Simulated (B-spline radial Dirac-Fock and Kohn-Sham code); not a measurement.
**The Fm atom: differential elastic cross section for positrons at 6.52 keV**

Model: relativistic (Dirac) partial waves in the static field of the Dirac-Fock atom, without polarisation or absorption potentials. Program: a radial finite-basis atomic code.

| θ (°) | dσ/dΩ (a₀²/sr) |
| --- | --- |
| 0 | 463 |
| 1 | 351 |
| 2 | 191 |
| 3 | 103 |
| 5 | 37.0 |
| 7 | 15.4 |
| 10 | 5.43 |
| 15 | 1.70 |
| 20 | 0.755 |
| 25 | 0.396 |
| 30 | 0.230 |
| 40 | 0.0956 |
| 50 | 0.0486 |
| 60 | 0.0283 |
| 70 | 0.0182 |
| 80 | 0.0126 |
| 90 | 0.00925 |
| 100 | 0.00712 |
| 110 | 0.00570 |
| 120 | 0.00474 |
| 130 | 0.00406 |
| 140 | 0.00359 |
| 150 | 0.00327 |
| 160 | 0.00306 |
| 170 | 0.00294 |
| 180 | 0.00291 |

The total elastic cross section is 4.69 a₀², the first transport cross section 0.171 a₀² and the second, weighted with (3/2) sin²θ, 0.350 a₀². The mean deflection is ⟨1 − cos θ⟩ = 0.0364, and 0.69 % of the collisions scatter beyond 90°.

Values without a named source are computed, but for edge energies of neutral atoms, which are taken from tables.
